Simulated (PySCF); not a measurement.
Simulated absorption spectrum

Zr(C5H4CH2OH)Cl3, C₆H₇Cl₃OZr (singlet state).
SMILES: `OC[c-]12->[Zr+]345([Cl])([Cl])([Cl])<-[cH]([cH]->3[cH]->41)[cH]->52`

Method: TDDFT B3LYP/def2-SVPD, vertical, gas phase, core orbitals frozen in the response, def2 core potentials past Kr in PySCF 2.14.0, density-fitted response routines. Geometry: PBE0-D3(BJ)/def2-SVP; no solvent, vibrations or thermal averaging. Spin–orbit coupling is left out.

Computed states:

```tsv
state	E (eV)	f
S1	4.29	0.0003
S2	4.36	0.026
S3	4.48	0.012
S4	4.51	0.011
S5	4.66	0.032
S6	4.77	0.019
S7	5.33	0.0086
S8	5.42	0.0088
S9	5.45	0.018
S10	5.46	0.020
```

Broadening: Gaussians 0.4 eV wide at half height, area fixed by f = 4.319×10⁻⁹ ∫ε dν̃. The width is an assumption, not a result. The curve ends short of the highest state used, and states not computed would add to its high-energy end.

**Question.** What does the envelope look like, and where are its maxima?

**Answer.** 
| E (eV) | ε (L mol⁻¹ cm⁻¹) |
| --- | --- |
| 3.69 | 1 |
| 3.73 | 2 |
| 3.76 | 4 |
| 3.79 | 7 |
| 3.83 | 15 |
| 3.86 | 26 |
| 3.89 | 43 |
| 3.93 | 81 |
| 3.96 | 125 |
| 3.99 | 189 |
| 4.03 | 313 |
| 4.06 | 442 |
| 4.09 | 607 |
| 4.13 | 888 |
| 4.16 | 1145 |
| 4.19 | 1439 |
| 4.23 | 1877 |
| 4.26 | 2230 |
| 4.29 | 2590 |
| 4.33 | 3061 |
| 4.36 | 3395 |
| 4.39 | 3701 |
| 4.43 | 4056 |
| 4.46 | 4276 |
| 4.49 | 4454 |
| 4.53 | 4621 |
| 4.56 | 4690 |
| 4.59 | 4707 |
| 4.63 | 4641 |
| 4.66 | 4521 |
| 4.69 | 4338 |
| 4.72 | 4094 |
| 4.76 | 3685 |
| 4.79 | 3329 |
| 4.82 | 2947 |
| 4.86 | 2425 |

Maxima: 270 nm (4.58 eV), ε about 4700, made up of S2 (15%), S3 (14%), S4 (14%), S5 (42%) and S6 (15%) (ε in L mol⁻¹ cm⁻¹; maxima over ε = 5, shares over 10%).

**Question.** On this curve, what absorbance would a 10⁻⁴ mol/L sample give at 266 nm over a 1 cm path?

**Answer.** 266 nm is 4.661 eV, where ε is about 4500 L mol⁻¹ cm⁻¹, so A = ε c l ≈ 0.45 (Beer–Lambert, with the gas-phase spectrum and the assumed width).

**Question.** Coming from long wavelengths, where does ε first pass 100 L mol⁻¹ cm⁻¹?

**Answer.** At about 314 nm (3.94 eV), 0.35 eV below S1.

**Question.** What would ε be at 4.58 eV, the highest of these maxima, with half the width (0.2 eV)?

**Answer.** About 4890 L mol⁻¹ cm⁻¹ against 4710, a factor of about 1.0; a lone state at its own centre would give exactly 2.

Run time: the TDDFT B3LYP/def2-SVPD run behind this (18 atoms in its input) took 5.6 min (wall time) on one thread of Intel Xeon at 2.5 GHz, with a peak memory of 1.6 GiB. The host was shared, so the time is rough.
